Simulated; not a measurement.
Reactions of C$_{3}$H$_{9}$NSi (`C=CCN[SiH3]`).

Gas-phase electronic energies from the program, PBE0-D4/def2-TZVP geometries. CBS: MP2 limit from def2 TZ/QZ plus the TZ coupled-cluster correction, frozen cores. This one scheme is used for every species, atoms too. DFT in def2-TZVPP. Open shells (•) are unrestricted, without spin–orbit coupling. Spin–orbit coupling would lower the free atoms: a little for C, Si. One conformer a species, not always the lowest.

```tsv
reaction	PBE0-D4 (kcal/mol)	CCSD(T)/CBS(def2) (kcal/mol)
`C=CCN[SiH3]` + `C=C[SiH2]O` → `C=C[SiH2]O[SiH3]` + `C=CCN`	-11.6	-13.1
`C=CCN[SiH3]` + `F[SiH](F)S` → `F[SiH](F)S[SiH3]` + `C=CCN`	-3.7	-2.8
`C=CCN[SiH3]` → 3 C• + 9 H• + N• + Si•	1249.2	1246.8
`C=CCN[SiH3]` + `C=N[SiH2]N` → `C=N[SiH2]N[SiH3]` + `C=CCN`	-0.4	-0.9
`C=CCN[SiH3]` + HCl → `C=CCl` + `CN[SiH3]`	6.9	8.0
`C=CCN[SiH3]` → `C=CN[SiH3]` + `[CH2]` (triplet)	96.1	98.3
`C=CCN[SiH3]` + `C=N` → `C=NCN[SiH3]` + `C=C`	2.6	2.7
```

Largest T1 diagnostic: 0.012, for `C=N[SiH2]N[SiH3]`.

Wall times of runs on species here: PBE0-D4/def2-TZVP vibrational analysis (14 runs), 1.5 s to 4.2 min each. They ran on 2 to 4 threads of various AMD EPYC and Intel Xeon processors (where recorded), plus one NVIDIA H100 GPU for one of the runs. Some shared hosts and GPUs; development build.
